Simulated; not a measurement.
Fractional charge and spin in the 6s shell of nobelium: the spin-up occupation runs from 0 to 1 and the spin-down occupation from 0 to 1; the fullest corner is No2+, [Xe] 4f14 5d10 5f14 6p6 6s(up 1, down 1). All-electron calculation, scalar-relativistic Kohn-Sham, PBE, spin-polarised, spherical densities, point nucleus. Program: a radial shooting solver on a logarithmic mesh with Libxc functionals. Energy (eV) above the fullest corner. The planes named below are the two flat planes that join the four corners, with an edge along up + down = one added electron.

\begin{tabular}{lrrr}
down \ up & 0 & 0.5 & 1 \\ \hline
0 & 188.420 & 135.446 & 86.320 \\
0.5 & 135.446 & 86.523 & 41.346 \\
1 & 86.320 & 41.346 & 0.000 \\
\end{tabular}

Corners above the fullest one (they belong to No3+ and the next ion): (up 1, down 0) 86.320 eV, (up 0, down 1) 86.320 eV, (up 0, down 0) 188.42 eV. With half an added electron in each spin the energy lies 0.203 eV from the planes, and with half an added electron in spin up alone -1.924 eV. The planes are only a guide here: the flat-plane condition holds for ground states with one frontier orbital, while this shell lies below other occupied shells, so the corners above the fullest one are inner-hole states and not the ground states of those ions.

Run times: 6 timed runs behind this needed 0.3 to 0.35 s of wall time each (median 0.33 s), on one thread (processor not recorded).
